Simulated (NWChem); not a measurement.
```
                   SMILES         formula  geometry optimised at
-  ----------------------  --------------  ---------------------
A               [PbH][OH]  PbH2O, singlet    PBE-D3(BJ)/def2-SVP
B                  CB(C)S          C2H7BS          PBE0/def2-SVP
C  [NH]=[Ta]([F])([F])[F]          TaNHF3    PBE-D3(BJ)/def2-SVP
D             C[Si@H](N)F         CH6FNSi          PBE0/def2-SVP
```

Q: Rank by dipole moment, lowest first, as NWChem gives it at PBE/def2-SVP; def2 core potentials past Kr. Flexible species stand in one conformer each, which need not be the lowest.

A: C (0.73 D), B (1.12 D), A (1.47 D), D (1.86 D)
